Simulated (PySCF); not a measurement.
C2H5ClFNSi, SMILES N[Si@H](Cl)/C=C/F. Atoms are numbered in the order given.

```xyz
11

N     -2.0798     0.5776    -1.0163
Si    -0.7541    -0.4291    -0.5901
Cl    -0.7528    -1.0984     1.4087
C      0.8165     0.5251    -0.8266
C      1.7448     0.6642     0.1255
F      2.8730     1.3571    -0.0593
H     -3.0083     0.1743    -1.1230
H     -2.1377     1.5200    -0.6355
H     -0.8581    -1.6552    -1.4125
H      1.0089     1.0060    -1.7935
H      1.6833     0.2407     1.1327
```
Charge 0, spin multiplicity 1.

Coordinates come from a TPSSh-D3(BJ)/def2-SVP optimisation. The structure was generated by enumeration; whether it is a known compound was not checked. The values are those of a single conformer.

Computed with B3LYP/def2-TZVP (PySCF).

ESP charges are fitted to the potential on shells at 1.4 to 2.0 van der Waals radii. Atomic charges (e):

| atom | Löwdin | IAO | Mulliken | ESP fit | meta-Löwdin |
|---|---|---|---|---|---|
| N1 | -0.25 | -0.85 | ? | -0.91 | -0.72 |
| Si2 | -0.07 | 1.10 | ? | 0.46 | 0.94 |
| Cl3 | 0.16 | -0.37 | -0.29 | -0.23 | -0.36 |
| C4 | -0.30 | -0.54 | ? | -0.31 | -0.45 |
| C5 | -0.28 | 0.20 | 0.14 | 0.05 | 0.22 |
| F6 | 0.17 | -0.27 | ? | -0.14 | -0.26 |
| H7 | 0.16 | 0.27 | ? | 0.38 | 0.24 |
| H8 | 0.16 | 0.27 | ? | 0.38 | 0.24 |
| H9 | -0.03 | -0.15 | -0.05 | -0.04 | -0.12 |
| H10 | 0.15 | 0.17 | 0.13 | 0.20 | 0.14 |
| H11 | 0.13 | 0.16 | 0.12 | 0.16 | 0.13 |

**Question.** Some entries are withheld; supply them. (An estimate is asked for; the answer gives what the named calculation found.)

**Answer.** 
- N1, Mulliken: -0.60
- Si2, Mulliken: 0.57
- C4, Mulliken: -0.30
- F6, Mulliken: -0.19
- H7, Mulliken: 0.23
- H8, Mulliken: 0.23

Computed Mayer and Wiberg (Löwdin basis) orders of the bonds:
```json
[
 {"bond": "N1–Si2", "Mayer": "1.19", "Wiberg": "1.56"},
 {"bond": "Si2–Cl3", "Mayer": "1.07", "Wiberg": "1.68"},
 {"bond": "Si2–C4", "Mayer": "0.99", "Wiberg": "1.11"},
 {"bond": "C4–C5", "Mayer": "1.84", "Wiberg": "2.11"},
 {"bond": "C5–F6", "Mayer": "1.04", "Wiberg": "1.77"},
 {"bond": "N1–H7", "Mayer": "0.92", "Wiberg": "0.95"},
 {"bond": "N1–H8", "Mayer": "0.92", "Wiberg": "0.95"},
 {"bond": "Si2–H9", "Mayer": "0.94", "Wiberg": "0.90"},
 {"bond": "C4–H10", "Mayer": "0.93", "Wiberg": "0.83"},
 {"bond": "C5–H11", "Mayer": "0.96", "Wiberg": "0.87"}
]
```
